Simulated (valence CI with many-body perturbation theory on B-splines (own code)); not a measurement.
Results of a calculation; reference values are marked as such.
Ladder of approximations for Es49+

Method: relativistic CI+MBPT: four valence electrons over a frozen Dirac-Fock core [Kr] 4d10, a basis of 8 s, 8 p, 9 d, 9 f, 6 g, 3 h, 2 i functions for each j, with the one-electron correlation potential Σ1 (screened to all orders), the two-electron term Σ2, the three-electron term Σ3, Breit, model QED; selected single and double excitations, second order for the rest (own B-spline code, finite nucleus).

The last digits are not significant, and no measured levels were compared; by estimate large intervals hold to a few tenths of a per cent, small ones and those within an open d or f shell to about a per cent. Core correlation moves these levels by up to 12000 cm⁻¹, and in measured spectra 5 to 20 % of such shifts remained as error; rates that hang on mixing are uncertain with them. Only levels of the ground parity were solved; by the run's estimate the other parity begins above the list, which can be wrong where configurations are misplaced.

Each rung adds one term. CI alone is the Dirac-Coulomb CI over the frozen core; QED comes last and gives the full result, which names the levels. Energies are above (4f5/2^4) J=4 on the same rung, in cm⁻¹.

Levels are named by their leading jj configuration (3d3/2^4 stands for four electrons in 3d with j = 3/2), which in mixed levels can hold well under half, so a name can repeat and another be missing. Letters in brackets count levels of one name in rising energy.

```tsv
Level	CI alone	Σ1	Σ2	Σ3	Breit	QED	Full
(4f5/2^4) J=2	50486	+22	-3662	+881	+2077	-19	49786
(4f5/2^3 4f7/2) J=5 [a]	145236	+1305	+2960	+193	-6010	+626	144311
(4f5/2^4) J=0	156981	+209	-7251	+809	+4201	+19	154968
(4f5/2^3 4f7/2) J=4 [a]	175365	+1283	+1284	+285	-4776	+595	174035
(4f5/2^3 4f7/2) J=1 [a]	184663	+1326	+143	+1027	-2787	+612	184985
(4f5/2^3 4f7/2) J=6 [a]	192584	+1426	+2279	+36	-9337	+661	187648
(4f5/2^3 4f7/2) J=7	203783	+1386	+1654	-48	-10921	+633	196488
(4f5/2^3 4f7/2) J=3 [a]	200521	+1347	+359	+666	-4716	+614	198792
(4f5/2^3 4f7/2) J=2 [a]	204121	+1348	-880	+725	-3765	+612	202162
(4f5/2^3 4f7/2) J=8	211316	+1367	+1518	+216	-12805	+619	202231
(4f5/2^3 4f7/2) J=3 [b]	210379	+1362	-1525	+1070	-3439	+616	208463
(4f5/2^3 4f7/2) J=2 [b]	222235	+1417	-309	-434	-4232	+639	219316
(4f5/2^3 4f7/2) J=5 [b]	244592	+1454	-1204	+365	-7247	+643	238603
(4f5/2^3 4f7/2) J=4 [b]	273557	+1505	-3872	+2092	-6075	+652	267859
(4f5/2^3 4f7/2) J=1 [b]	292749	+1503	-4866	+1113	-1125	+642	290016
(4f5/2^3 4f7/2) J=4 [c]	313511	+1718	-3437	+788	-5871	+742	307450
(4f5/2^3 4f7/2) J=6 [b]	318249	+2295	+44	+776	-9178	+864	313049
(4f5/2^2 4f7/2^2) J=6 [a]	326165	+1893	+1125	+290	-11162	+1032	319342
(4f5/2^3 4f7/2) J=5 [c]	339913	+1856	-3974	+916	-7196	+796	332312
(4f5/2^3 4f7/2) J=2 [c]	340993	+1833	-5298	+1373	-4258	+778	335421
(4f5/2^3 4f7/2) J=3 [c]	342207	+1778	-5330	+1522	-4566	+751	336361
(4f5/2^2 4f7/2^2) J=7 [a]	346793	+2697	+4888	+224	-15190	+1264	340676
(4f5/2^2 4f7/2^2) J=8 [a]	360729	+2702	+4462	+393	-17284	+1260	352262
(4f5/2^2 4f7/2^2) J=4 [a]	361556	+2658	+3062	+207	-9926	+1234	358791
(4f5/2^2 4f7/2^2) J=5 [a]	367237	+2602	+2554	+194	-10547	+1201	363241
(4f5/2^2 4f7/2^2) J=2 [a]	367511	+2660	+2836	+744	-8258	+1230	366723
(4f5/2^2 4f7/2^2) J=3 [a]	372048	+2685	+2344	+867	-9529	+1242	369657
(4f5/2^2 4f7/2^2) J=1 [a]	380701	+2703	+2797	+135	-8557	+1245	379024
(4f5/2^2 4f7/2^2) J=2 [b]	387428	+2627	+815	-323	-8341	+1206	383411
(4f5/2^2 4f7/2^2) J=9	397011	+2718	+3134	+671	-19499	+1246	385281
(4f5/2^2 4f7/2^2) J=8 [b]	398827	+2746	+4093	-19	-18057	+1259	388850
```

The middle columns are the shifts that each term adds.

Q: How does the ionisation energy move along the ladder, and which term matters most?

A: CI alone 2616.5, + Σ1 2620.5, + Σ2 2631.7, + Σ3 2631.8, + Breit 2630.5, + QED 2630.7 eV. The largest step is Σ2, 11.3 eV. NIST lists 2580 ± 120 eV (theoretical).

The run behind this took 8.4 min of wall time on one thread of Arm Neoverse N1. The host was shared, so the time is rough.
